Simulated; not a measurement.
`NC[SiH2]Cl` + `CO[SiH2][GeH3]` → `CO[SiH2][SiH2]Cl` + `N[CH2][GeH3]`  (redistribution)

Isolated molecules relaxed with PBE0-D4/def2-TZVP; ΔE leaves out vibrations. CCSD(T)/CBS is the MP2 limit (def2-TZVPP, def2-QZVPP) plus CCSD(T) − MP2 in def2-TZVPP, frozen cores. DFT in def2-TZVPP. HSE06 is defined as in plane-wave codes. For Ge outer-core shells are correlated without core-valence functions, which leaves a few kJ/mol of doubt a bond. Scalar relativity is left out up to krypton. One conformer a species, not always the lowest.

`NC[SiH2]Cl`:

Cartesian coordinates in Å:
```
N 1.148 -0.605 0.774
C 0.415 -0.413 -0.468
Si -0.873 0.929 -0.266
Cl -2.136 0.385 1.277
H 1.848 -1.329 0.679
H 0.524 -0.885 1.520
H -0.068 -1.316 -0.876
H 1.104 -0.054 -1.243
H -1.695 1.059 -1.494
H -0.267 2.230 0.098
```

`CO[SiH2][GeH3]`:

Z-matrix (Å, degrees):
```
C
O 1 1.408
H 1 1.091 2 108.2
H 1 1.096 2 111.6 3 119.2
H 1 1.096 2 111.6 3 -119.3
Si 2 1.646 1 122.8 3 177.1
Ge 6 2.388 2 112.4 1 62.4
H 6 1.483 2 106.0 1 -176.9
H 6 1.493 2 110.4 1 -58.5
H 7 1.540 6 111.7 2 -61.8
H 7 1.538 6 111.6 2 59.1
H 7 1.539 6 109.8 2 179.0
```

`CO[SiH2][SiH2]Cl`:

Z-matrix (Å, degrees):
```
C
O 1 1.411
H 1 1.091 2 108.3
H 1 1.096 2 111.3 3 -119.3
H 1 1.096 2 111.3 3 119.3
Si 2 1.645 1 122.8 3 -180.0
Si 6 2.339 2 106.7 1 -179.9
H 6 1.492 2 111.1 1 -59.6
H 6 1.492 2 111.1 1 59.8
Cl 7 2.068 6 106.4 2 179.7
H 7 1.484 6 112.7 2 61.7
H 7 1.484 6 112.7 2 -62.2
```

`N[CH2][GeH3]`:

```xyz
10

N     1.008    0.645    0.964
C     0.615    0.208   -0.368
Ge   -1.093   -0.760   -0.276
H     0.345    1.312    1.337
H     1.911    1.101    0.946
H     0.529    1.009   -1.116
H     1.359   -0.499   -0.744
H    -2.133    0.127    0.439
H    -0.933   -2.069    0.512
H    -1.608   -1.074   -1.693
```

Task: Is it downhill or uphill in electronic energy at CCSD(T)/CBS, and by how much? (An estimate is asked.)

Result: The calculation gave: Uphill: ΔE = +8.7 kcal/mol.

Task: What do these levels give: BLYP-D4, PBE0-D4, HSE06-D4, ωB97M-V, BLYP, r2SCAN, BHLYP, LC-ωPBE, RPA@PBE/def2-TZVPP, MP2/def2-SVP, SCS-MP2/def2-TZVPP, SCS-MP2/def2-QZVPP? (Best estimate.)

Result: the program gave: BLYP-D4 9.0, PBE0-D4 9.0, HSE06-D4 8.9, ωB97M-V 10.1, BLYP 8.2, r2SCAN 9.5, BHLYP 8.8, LC-ωPBE 8.6, RPA@PBE/def2-TZVPP 7.7, MP2/def2-SVP 9.2, SCS-MP2/def2-TZVPP 8.3, SCS-MP2/def2-QZVPP 8.4 kcal/mol.

Largest T1 diagnostic among the species: 0.012.

Leaving LDA and LC-ωPBE aside and taking each functional with its dispersion term where it has one, the values, not all of them listed here, spread over 1.4 kcal/mol, from B2PLYP to ωB97M-V. LDA lies +1.5 kcal/mol from PBE without D4.

Wall-clock times of runs on species here (10 to 12 atoms): BLYP-D4/def2-TZVPP single point (4 runs), 1.8 to 2.5 s each; PBE0-D4/def2-TZVPP single point (4 runs), 2.5 to 4.3 s each; B97M-V/def2-TZVPP single point (4 runs), 7 to 13 s each; wB97M-V/def2-TZVPP single point (4 runs), 9 to 15 s each; PBE0-D4/def2-TZVP relaxation (4 runs), 21 to 44 s each; CCSD(T)/def2-TZVPP single point (4 runs), 66 s to 4 min each. They ran on 2 to 4 threads of various Arm Neoverse and Intel Xeon processors. The hosts were shared, and the program was a development build.
